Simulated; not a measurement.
The chromium ion Cr2+, configuration [Ar] 3d4. All-electron calculation, scalar-relativistic Kohn-Sham, PBE, spin-polarised, spherical densities, finite nucleus; open shells are filled with parallel spins first; Fermi nuclear charge, rms radius 3.6452 fm. Program: a radial shooting solver on a logarithmic mesh with Libxc functionals.

Radial electron density D(r) = 4 pi r^2 rho(r):

r (bohr),D(r) (e/bohr),spin D(r)
0.002097,0.5151,-0.0000483
0.002365,0.6440,-0.0000604
0.002688,0.8158,-0.0000764
0.00303,1.016,-0.0000952
0.003417,1.264,-0.000118
0.003883,1.590,-0.000149
0.004378,1.966,-0.000184
0.004936,2.424,-0.000227
0.00561,3.020,-0.000283
0.006326,3.696,-0.000346
0.007132,4.503,-0.000421
0.008106,5.529,-0.000517
0.00914,6.664,-0.000622
0.01039,8.077,-0.000754
0.01171,9.601,-0.000896
0.01321,11.32,-0.00106
0.01501,13.36,-0.00125
0.01692,15.45,-0.00144
0.01908,17.66,-0.00165
0.02169,20.07,-0.00188
0.02445,22.30,-0.00210
0.02757,24.39,-0.00232
0.03133,26.31,-0.00255
0.03533,27.69,-0.00276
0.03983,28.52,-0.00297
0.04527,28.73,-0.00321
0.05104,28.26,-0.00345
0.05755,27.22,-0.00374
0.06541,25.66,-0.00406
0.07375,24.09,-0.00429
0.08315,22.75,-0.00418
0.0945,21.98,-0.00311
0.1066,22.16,-0.000128
0.1211,23.44,0.00716
0.1365,25.47,0.0208
0.154,27.90,0.0451
0.175,30.20,0.0892
0.1973,31.38,0.155
0.2224,31.02,0.253
0.2528,28.70,0.403
0.285,24.97,0.594
0.3214,20.41,0.840
0.3653,15.69,1.16
0.4118,12.34,1.51
0.4643,10.57,1.90
0.5278,10.45,2.32
0.595,11.44,2.69
0.6709,12.65,2.97
0.7625,13.35,3.13
0.8597,12.98,3.14
0.9694,11.60,3.00
1.102,9.383,2.72
1.242,7.084,2.35
1.412,4.840,1.91
1.592,3.164,1.48
1.795,1.954,1.09
2.04,1.108,0.737
2.3,0.6228,0.476
2.593,0.3349,0.285
2.947,0.1628,0.150
3.323,0.07661,0.0735
3.747,0.03256,0.0320
4.258,0.01131,0.0112
4.801,0.003564,0.00355

D(r) has 3 maxima, at r = 0.0442, 0.204, 0.775 bohr, and minima at 0.0984, 0.499 bohr, inside which lie 2.13, 10.56 electrons.

Run time: the calculation behind this took 0.11 s of wall time on one thread (processor not recorded).
